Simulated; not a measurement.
Values are calculated unless marked as measured or tabulated.
Polarisability of neutral plutonium, [Rn] 5f6 7s2, at imaginary frequency. Code: a radial shooting solver on a logarithmic mesh with Libxc functionals. Model: scalar-relativistic Kohn-Sham, PBE, spin-polarised, spherical densities, finite nucleus; open shells are filled with parallel spins first (spin-orbit coupling, left out, can overturn this in heavy ions); Fermi nuclear charge, rms radius 5.8948 fm. Response by self-consistent Sternheimer equations with the Hartree and adiabatic LDA kernel, the relativistic mass of each level held fixed and spin-orbit coupling left out.

w (hartree),alpha1(iw) (bohr^3)
0.00266,152.5
0.0143,150.5
0.0360,140.9
0.0697,117.3
0.118,84.10
0.186,53.88
0.280,33.19
0.413,20.77
0.605,13.39
0.892,8.674
1.35,5.374
2.12,3.022
3.59,1.454
6.94,0.5339
17.5,0.1177

Static values: alpha1 = 152.5 bohr^3 (22.60 angstrom^3; uncoupled 314.8). Recommended static value: 132 bohr^3 (Schwerdtfeger and Nagle, 2023 table).

Run time: the run behind this took 1.9 s on one thread (processor not recorded).
